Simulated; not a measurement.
Task: Fr+, 86 electrons, occupied as [Xe] 4f14 5d9 6s2 6p6 7s1 (not the ground configuration). Calculated with a radial shooting solver on a logarithmic mesh with Libxc functionals: scalar-relativistic Kohn-Sham, r2SCAN, spin-polarised, spherical densities, finite nucleus; open shells are filled with parallel spins first (spin-orbit coupling, left out, can overturn this in heavy ions); meta-GGA in the generalised Kohn-Sham scheme; Fermi nuclear charge, rms radius 5.6951 fm. Some entries of the table are withheld. Estimate them.

orbital,occ.,eigenvalue (eV),r(max) (bohr)
1s up,1,-101445.8,0.008953
1s down,1,-101445.8,0.008953
2s up,1,-18607.29,0.05251
2s down,1,-18607.05,0.05251
2p up,3,-15734.79,0.04426
2p down,3,-15734.59,0.04426
3s up,1,-4616.600,0.1482
3s down,1,-4616.550,0.1482
3p up,3,-3803.825,0.1496
3p down,3,-3803.757,0.1496
3d up,5,-3034.615,0.1222
3d down,5,-3034.456,0.1222
4s up,1,-1138.093,0.3316
4s down,1,-1137.902,0.3316
4p up,3,-870.9679,0.3516
4p down,3,-870.8102,0.3516
4d up,5,-579.6983,0.3559
4d down,5,-579.5040,0.3560
4f up,7,-264.0758,0.3149
4f down,7,-263.8392,0.3150
5s up,1,-242.2606,0.7045
5s down,1,-241.1805,0.7037
5p up,3,-163.0710,(1)
5p down,3,-161.7962,(2)
5d up,5,(3),(4)
5d down,4,(5),(6)
6s up,1,-40.7298,1.553
6s down,1,-40.2950,1.560
6p up,3,-22.5195,1.860
6p down,3,-22.3128,1.866
7s up,1,-7.9835,3.942

Result: 
(1) 5p up r(max) (bohr): 0.7810
(2) 5p down r(max) (bohr): 0.7802
(3) 5d up eigenvalue (eV): -74.2798
(4) 5d up r(max) (bohr): 0.9002
(5) 5d down eigenvalue (eV): -72.9752
(6) 5d down r(max) (bohr): 0.8998

Cost: the run behind this took 0.3 s on one thread (processor not recorded).
